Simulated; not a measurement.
Reaction (formal loss of a carbene): `OC[CH2][GaH2]` → `[CH2]` (triplet) + `O[CH2][GaH2]`

Calculated with an electronic-structure code (gas phase, PBE0-D4/def2-TZVP geometries, no zero-point term in ΔE). CCSD(T)/CBS adds triple-zeta CCSD(T) − MP2 to the extrapolated MP2 energy (def2 sets, frozen cores). This one scheme is used for every species. Functionals use def2-TZVPP. HSE06 is defined as in plane-wave codes. Triplets are unrestricted, without spin–orbit coupling. For Ga outer-core shells are correlated without core-valence functions, which leaves a few kJ/mol of doubt a bond. Scalar relativity is left out up to krypton. Each species was taken in one conformer, which may not be the lowest. Close contacts that the SMILES don't draw, and that count in the energies: Ga···O 2.21 Å in `OC[CH2][GaH2]`.

| level | ΔE (kJ/mol) | difference from CCSD(T)/CBS |
| --- | --- | --- |
| PBE-D4 | 494.1 | 0.6 |
| revPBE-D4 | 478.9 | -14.6 |
| B97M-V | 494.7 | 1.2 |
| PBE0-D4 | 487.6 | -5.9 |
| BHLYP-D4 | 469.5 | -24.0 |
| CAM-B3LYP-D4 | 485.5 | -8.0 |
| PBE-QIDH | 491.1 | -2.4 |
| revPBE | 453.9 | -39.6 |
| BLYP | 457.0 | -36.5 |
| r2SCANh | 468.3 | -25.2 |
| r2SCAN0 | 465.9 | -27.6 |
| HSE06 | 481.1 | -12.4 |
| MP2/def2-TZVPP | 499.4 | 5.9 |
| SCS-MP2/def2-TZVPP | 496.0 | 2.5 |
| CCSD(T)/def2-TZVPP | 484.8 | -8.7 |
| MP2/CBS(def2) | 508.1 | 14.6 |
| CCSD(T)/CBS | 493.5 | 0 |

Largest T1 diagnostic among the species: 0.012.

From PBE to PBE0 (25 % exact exchange), in def2-TZVPP and without D4, ΔE moves by −5.3 kJ/mol. Leaving LDA and LC-ωPBE aside and taking each functional with its dispersion term where it has one, the values, not all of them listed here, spread over 32.7 kJ/mol, from r2SCAN0-D4 to ωB97X-V. LDA lies +89.1 kJ/mol from PBE without D4. The D4 term adds +13.1 kJ/mol with B3LYP and +6.9 kJ/mol with PBE0; it sums over pairs of atoms, weighted by their polarisabilities, and B3LYP, whose exchange is more repulsive, gets the larger term.

B3LYP here is the variant with VWN-RPA as its local correlation; programs differ in this.

CCSD(T)/CBS has its own doubt, a few kJ/mol and more with outer-core shells, so smaller differences from it don't rank the levels.

Wall times of runs on species here (3 to 11 atoms): revPBE-D4/def2-TZVPP single point (3 runs), 0.46 to 1.3 s each; LC-wPBE/def2-TZVPP single point (3 runs), 0.55 to 1.9 s each; CAM-B3LYP-D4/def2-TZVPP single point (3 runs), 0.51 to 2.4 s each; r2SCAN0-D4/def2-TZVPP single point (3 runs), 0.81 to 2.8 s each; PBE0-D4/def2-TZVP relaxation (3 runs), 2.4 to 27 s each; PBE0-D4/def2-TZVP vibrational analysis (3 runs), 1.9 s to 1.8 min each. They ran on 2 to 4 threads of AMD EPYC 7R13 or Intel Xeon Platinum 8488C. The hosts were shared, so the times are rough. The program was a development build.
